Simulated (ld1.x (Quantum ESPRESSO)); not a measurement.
# Logarithmic derivatives: Ce (Z = 58), PAW

ld1.x (Quantum ESPRESSO) 7.5 input, shortened:

```
&input
   title='Ce', zed=58., rel=2, dft='PBE', iswitch=3,
   config='[Xe] 4f1 5d1 6s0 6p0', rel_dist='average'
 /
 &inputp
   pseudotype=3, lpaw=.true., tm=.true., lloc=-1, rcloc=1.55,
   nlcc=.true., new_core_ps=.true.,
   which_augfun='BESSEL', rmatch_augfun=1.25
 /
8
5S  1  0   2.00   0.00  2.75  3.05  0.0
6S  2  0   0.00   0.00  2.75  3.05  0.0
5P  2  1   6.00   0.00  2.20  2.60  0.0
6P  3  1   0.00   0.00  2.20  2.60  0.0
4D  3  2  10.00   0.00  1.35  1.45  0.0
5D  4  2   1.00   0.00  1.35  1.45  0.0
4F  4  3   1.00   0.00  1.25  1.35  0.0
4F  4  3   0.00   0.50  1.25  1.35  0.0
 &test
   configts(1)='4d10 4f1 5s2 5p6 5d1 6s0 6p0'
 /
```

Open shells are filled in proportion to 2j + 1 (rel_dist='average').

The phase is arctan(r·u′/u) with u = r·R(r), unwrapped; energies in Ry, scanned from -11 to 5 Ry. A pole is an energy at which the radial function vanishes at the test radius. The pseudo phase is shifted by a multiple of π to meet the all-electron one at the reference energy, and phase errors are pseudo minus all-electron; the curves can meet again beyond the range given. Levels narrower than the energy grid can be missing from the lists of poles.

```json
{"channel": "s", "radius (bohr)": "3.31", "reference energy (Ry)": "-1.01", "poles, all-electron": "-3.88, 0.94", "poles, pseudo": "-3.88, 1.71", "unbroken range about the reference energy with phases within 0.05 rad": "-3.9 to 0.8", "phase error 1 Ry above the reference energy (rad)": "+0.035"}
{"channel": "p1/2", "radius (bohr)": "3.31", "reference energy (Ry)": "-0.76", "poles, all-electron": "-2.69, 1.81", "poles, pseudo": "-2.69, 1.51", "unbroken range about the reference energy with phases within 0.05 rad": "-7.7 to 1.9", "phase error 1 Ry above the reference energy (rad)": "-0.019"}
{"channel": "p3/2", "radius (bohr)": "3.31", "reference energy (Ry)": "-0.73", "poles, all-electron": "-2.46, 2.06", "poles, pseudo": "-2.46, 1.77", "unbroken range about the reference energy with phases within 0.05 rad": "below 2.2", "phase error 1 Ry above the reference energy (rad)": "-0.017"}
{"channel": "d3/2", "radius (bohr)": "3.31", "reference energy (Ry)": "-1.10", "poles, all-electron": "-0.63, 3.81", "poles, pseudo": "-0.63, 3.91", "unbroken range about the reference energy with phases within 0.05 rad": "below 1.2", "phase error 1 Ry above the reference energy (rad)": "+0.001"}
{"channel": "d5/2", "radius (bohr)": "3.31", "reference energy (Ry)": "-1.08", "poles, all-electron": "-0.59, 3.88", "poles, pseudo": "-0.59, 3.97", "unbroken range about the reference energy with phases within 0.05 rad": "below 1.3", "phase error 1 Ry above the reference energy (rad)": "+0.001"}
{"channel": "f5/2", "radius (bohr)": "3.31", "reference energy (Ry)": "-1.35", "poles, all-electron": "-1.32, 1.70", "poles, pseudo": "-1.32, 1.70", "unbroken range about the reference energy with phases within 0.05 rad": "the whole range", "phase error 1 Ry above the reference energy (rad)": "+0.000"}
{"channel": "f7/2", "radius (bohr)": "3.31", "reference energy (Ry)": "-1.32", "poles, all-electron": "-1.29, 1.71", "poles, pseudo": "-1.29, 1.71", "unbroken range about the reference energy with phases within 0.05 rad": "the whole range", "phase error 1 Ry above the reference energy (rad)": "+0.000"}
```

The ghost test of this file was not conclusive.

Phases in the d3/2 channel:

| E (Ry) | all-electron | pseudo |
| --- | --- | --- |
| -11.00 | 1.475 | 1.475 |
| -10.52 | 1.472 | 1.472 |
| -10.04 | 1.470 | 1.470 |
| -9.56 | 1.467 | 1.467 |
| -9.08 | 1.464 | 1.464 |
| -8.60 | 1.461 | 1.461 |
| -8.12 | 1.457 | 1.457 |
| -7.64 | 1.453 | 1.453 |
| -7.16 | 1.448 | 1.448 |
| -6.68 | 1.443 | 1.443 |
| -6.20 | 1.437 | 1.437 |
| -5.72 | 1.430 | 1.430 |
| -5.24 | 1.422 | 1.422 |
| -4.76 | 1.413 | 1.413 |
| -4.28 | 1.401 | 1.401 |
| -3.80 | 1.385 | 1.385 |
| -3.32 | 1.365 | 1.365 |
| -2.84 | 1.335 | 1.335 |
| -2.36 | 1.284 | 1.285 |
| -1.88 | 1.172 | 1.172 |
| -1.40 | 0.587 | 0.587 |
| -0.92 | -1.371 | -1.371 |
| -0.44 | -1.639 | -1.639 |
| 0.04 | -1.765 | -1.764 |
| 0.52 | -1.921 | -1.917 |
| 1.00 | -2.333 | -2.313 |
| 1.48 | -3.737 | -3.688 |
| 1.96 | -4.371 | -4.355 |
| 2.44 | -4.546 | -4.537 |
| 2.92 | -4.628 | -4.621 |
| 3.40 | -4.679 | -4.672 |
| 3.88 | -4.718 | -4.710 |
| 4.36 | -4.752 | -4.743 |
| 4.84 | -4.788 | -4.775 |

Time and hardware: the run behind this took 4.3 s on one thread (processor not recorded).
